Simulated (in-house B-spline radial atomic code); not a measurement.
# Ionising Ra VI (Ra5+) with different functionals

Computed with a B-spline radial code for spherical atoms: four-component Dirac-Coulomb Hamiltonian, Fermi nucleus of rms radius 5.7211 fm, spin-restricted, spherical fractional occupations for the functionals, and exact exchange of hybrids averaged over the configuration. The ionisation energy is the difference of two self-consistent energies, [Xe] 4f14 5d10 6s2 6p3 → [Xe] 4f14 5d10 6s2 6p2, without Breit or QED terms; ε is the level of the shell that loses the electron (mean over j). The electron is taken from both j subshells in proportion to 2j + 1, so the result is a j average, not the step between ground levels.

```
   method                    rung  ΔSCF (eV)  -ε(6p) (eV)
    B3LYP           global hybrid          ?            ?
    HSE06  range-separated hybrid      67.61        62.88
CAM-B3LYP  range-separated hybrid      67.76        64.89
  LC-wPBE  range-separated hybrid          ?            ?
```

(1) What does LC-wPBE give?

(2) What does B3LYP give?

(3) Among the functionals, which spreads more, the ΔSCF values or the orbital energies?

(4) How do they compare with the NIST value?

Answers

(1) ΔSCF 67.69 eV, and -ε(6p) = 66.31 eV.

(2) ΔSCF 67.73 eV, and -ε(6p) = 63.09 eV.

(3) The orbital energies: ΔSCF values span about 0.16 eV and the orbital energies 3.42 eV; here energy differences depend much less on the functional than eigenvalues do.

(4) NIST lists 64 eV ± 2 (tabulated theory, ground level to ground level). Errors run from +3.61 to +3.76 eV; all lie within about twice that uncertainty, so the table can't rank the methods.

Timing: 4 timed runs behind this took 4.8 to 19 s of wall time each, on one thread (processor not recorded).
